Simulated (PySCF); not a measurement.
One of the candidates below gave these computed data.

All candidates are C6H7NOS.

* 1H NMR: chemical shifts (computed TMS as zero) by class: 9.14 (2 H), 7.62 (2 H), 2.33 (3 H) ppm [GIAO PBE0/pcSseg-1]
* 13C NMR: chemical shifts (computed TMS as zero) by class: 171.6 (1 C), 156.0 (2 C), 121.9 (2 C), 52.7 (1 C) ppm [GIAO PBE0/pcSseg-1]
* Polarisability: 98.2 au [wB97X-D/def2-SVPD]
* NMR, other nuclei: isotropic shieldings of nuclei other than C and H, by class: -98 (1 N), 296 (1 O), 196 (1 S) ppm [GIAO PBE0/pcSseg-1]
* UV, first state: lowest singlet excitation: 4.88 eV (254 nm, f = 0.005) [TDDFT wB97X-D/def2-SVPD]
* Rotational structure: rotational constants A, B, C: 3.224, 0.962, 0.834 GHz [GFN2-xTB]
* Dipole: 3.24 D [wB97X-D/def2-SVPD]
* Triplet: lowest triplet excitation (Tamm–Dancoff): 4.25 eV [TDA wB97X-D/def2-SVPD]
* UV, strongest line: among the 8 lowest singlet transitions: S3 at 5.31 eV (234 nm, f = 0.062) [TDDFT wB97X-D/def2-SVPD]

The electronic properties come from PySCF, for the isolated species, density fitting. Levels stand in brackets. Isolated species at its GFN2-xTB geometry (one conformer only). NMR values are class means; diastereotopic atoms form classes of their own.

Problem. Which candidate is it?
A. `C[S@@](=O)c1ccncc1`
B. `CNc1ccsc1C=O`
C. `[H]/N=C/c1ccc(CO)s1`

Solution. A. It is `C[S@@](=O)c1ccncc1`. Numbering: `[CH3:1][S@@:2](=[O:3])[c:4]1[cH:5][cH:6][n:7][cH:8][cH:9]1`. 6 carbons fall into 4 classes; from least to most shielded: substituted aromatic carbon [C4] (171.6 ppm), aromatic CH next to a ring nitrogen [C6/C8] (156.0 ppm, 2 C, up to 3.1 ppm apart in this geometry), aromatic CH carbon [C5/C9] (121.9 ppm, 2 C), S-methyl carbon [C1] (52.7 ppm). Hydrogen classes from least to most shielded: 2 H on 2 like atoms (aromatic CH next to a ring nitrogen), C6/C8 (9.14 ppm), 2 H on 2 aromatic CH carbons, C5/C9 (7.62 ppm, a mean of values up to 1.1 ppm apart in this geometry), 3 H on an S-methyl carbon, C1 (2.33 ppm, a mean of values up to 1.0 ppm apart in this geometry). The other shieldings belong to: -98 ppm, pyridine-type nitrogen [N7]; 296 ppm, sulfinyl oxygen [O3]; 196 ppm, sulfinyl sulfur [S2]. The optimised geometry has point group C1 and is an asymmetric top.

The others, at the same levels:
- `[H]/N=C/c1ccc(CO)s1` fails: it has 6 carbon classes against 4; its computed 13C shifts are 164.1 (1 C), 160.3 (1 C), 155.9 (1 C), 138.1 (1 C), 133.2 (1 C), 64.2 (1 C) ppm, 1H shifts are 10.85 (1 H), 8.85 (1 H), 7.31 (1 H), 7.31 (1 H), 4.92 (2 H), 0.47 (1 H) ppm and rotational constant A is 3.547 GHz (against 3.224 GHz).
- `CNc1ccsc1C=O` fails: it has 6 carbon classes against 4; its computed 13C shifts are 185.1 (1 C), 161.1 (1 C), 146.1 (1 C), 117.7 (1 C), 117.7 (1 C), 31.2 (1 C) ppm, 1H shifts are 9.74 (1 H), 8.91 (1 H), 7.37 (1 H), 6.54 (1 H), 3.07 (3 H) ppm and rotational constant A is 1.916 GHz (against 3.224 GHz).

Each candidate is one conformer, not necessarily the lowest. The conformers computed, where there is a choice (atom-mapped SMILES and torsion angles):
- `[CH3:1][S@@:2](=[O:3])[c:4]1[cH:5][cH:6][n:7][cH:8][cH:9]1`: C1–S2–C4–C5 79°
- `[H]/[N:1]=[CH:2]/[c:3]1[cH:4][cH:5][c:6]([CH2:7][OH:8])[s:9]1`: N1–C2–C3–C4 180°, C5–C6–C7–O8 82°, H–O8–C7–C6 59°
- `[CH3:1][NH:2][c:3]1[cH:4][cH:5][s:6][c:7]1[CH:8]=[O:9]`: C1–N2–C3–C4 0°, S6–C7–C8–O9 180°

Time and hardware: 5 timed runs behind this (inputs of 16 atoms) took 30 s to 1.8 min of wall time each (median 50 s), on one thread of Arm Neoverse V1 (where recorded). Of these: PBE0/pcSseg-1 NMR shielding (3 runs), 30 to 50 s each; TDDFT wB97X-D/def2-SVPD, 1.8 min. The times give a sense of scale, and aren't a controlled comparison. Some hosts were shared, so the times are rough.
